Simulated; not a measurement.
Species: C$_{7}$H$_{13}$, charge 0, multiplicity 2. It need not be the lowest isomer of its formula. SMILES: C(=C(\CC)C)/[CH]C
Coordinates optimised at B3LYP-D3(BJ)/def2-TZVP:
```xyz
20

C      3.2140     0.4936     0.3838
C      1.9361    -0.0383    -0.1700
C      0.6932     0.4673     0.1436
C     -0.5362     0.0306    -0.3364
C     -0.6456    -1.1017    -1.3125
C     -1.8104     0.6429     0.1604
C     -2.6454    -0.3149     1.0249
H      3.7699    -0.2783     0.9278
H      3.0377     1.3252     1.0682
H      3.8809     0.8475    -0.4104
H      2.0122    -0.8726    -0.8587
H      0.6682     1.2966     0.8480
H     -0.5223    -2.0747    -0.8227
H      0.1186    -1.0409    -2.0903
H     -1.6217    -1.1082    -1.8005
H     -1.5859     1.5439     0.7359
H     -2.4216     0.9587    -0.6945
H     -2.9118    -1.2175     0.4721
H     -3.5717     0.1624     1.3509
H     -2.0866    -0.6190     1.9119
```
Charge 0, spin multiplicity 2.

Wanted: atomisation energy (electronic, to ground-state atoms), in kcal/mol. Valence correlation only, unless marked. UHF or UKS for open shells. Spin-orbit coupling is left out. No relativistic terms. The coupled-cluster limit lacks core correlation, which all-electron functionals hold. Basis-set limits of correlation are two-point, X^-3; Hartree-Fock from the larger set. The bracket is a focal-point correction in the basis named.

| level | program | atomisation energy (kcal/mol) |
|---|---|---|
| HF/6-31G* | unnamed code | 1487.7 |
| BLYP/def2-TZVPD | unnamed code | 1925.0 |
| revPBE/def2-TZVPD | unnamed code | 1921.7 |
| r2SCAN0/def2-TZVPD | unnamed code | 1940.8 |
| B2GP-PLYP-D4/def2-TZVPD | unnamed code + dftd4 | 1928.5 |

**Question.** What does RI-MP2/CBS(cc-pVTZ,cc-pVQZ)+[CCSD(T)-MP2]/cc-pVTZ give?

**Answer.** 1948.6 kcal/mol, so B2GP-PLYP-D4/def2-TZVPD differs from it by -20.1 kcal/mol.
